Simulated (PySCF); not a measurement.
Structure problem from calculated spectra and properties.

Formula: C4H15InO2.

* 1H NMR: chemical shifts (computed TMS as zero) by class: 5.18 (3 H), 3.25 (12 H) ppm [GIAO KT2/pcSseg-1 (def2-TZVP on In)]
* 13C NMR: chemical shifts (computed TMS as zero) by class: 61.5 (4 C) ppm [GIAO KT2/pcSseg-1 (def2-TZVP on In)]
* Rotational structure: rotational constants A, B, C: 4.375, 0.598, 0.566 GHz [PBE0-D3(BJ)/def2-SVP]
* Triplet: lowest triplet excitation (Tamm–Dancoff): 6.23 eV [TDA CAM-B3LYP/def2-SVPD]
* Dipole: 0.75 D [CAM-B3LYP/def2-SVPD]
* NMR, other nuclei: isotropic shieldings of nuclei other than C and H, by class: 316 (2 O) ppm [GIAO KT2/pcSseg-1 (def2-TZVP on In)]

Gas-phase values; electronic properties from PySCF, density fitting. Levels stand in brackets. Isolated species at its PBE0-D3(BJ)/def2-SVP geometry, gas phase. Atoms past krypton carry effective core potentials; spin–orbit coupling is left out. Each NMR value is the plain mean over a class of atoms that symmetry, rotation or inversion makes alike.

Question: What is the compound? Reason from the data.

Answer: 4 carbons fall into 1 class: carbon bonded to O and 3 H (61.5 ppm, 4 C). Hydrogen classes from least to most shielded: 3 H on an indium bonded to 2 O and 3 H (5.18 ppm), 12 H on 4 like atoms (carbon bonded to O and 3 H) (3.25 ppm, a mean of values up to 1.0 ppm apart in this geometry). The other shieldings belong to: 316 ppm, oxygen bonded to 2 C and In. By its constants the optimised geometry is an asymmetric top. Structure: `[H][In]([H])([H])(<-[O](C)C)<-[O](C)C` (In(OMe2)2H3). The assignments are read from this structure; whether some other isomer fits the data as well wasn't checked. NMR values of atoms bound to In lack the spin–orbit term that these neighbours bring.

Wall-clock times with 22 atoms in the input: KT2/pcSseg-1 In:def2-TZVP NMR shielding, 2.8 min; TDDFT CAM-B3LYP/def2-SVPD, 4.3 min; PBE0-D3(BJ)/def2-SVP geometry optimisation, 5.7 min. They ran on one thread of AMD EPYC. The times give a sense of scale, and aren't a controlled comparison. The hosts were shared with other jobs, which can slow a run.
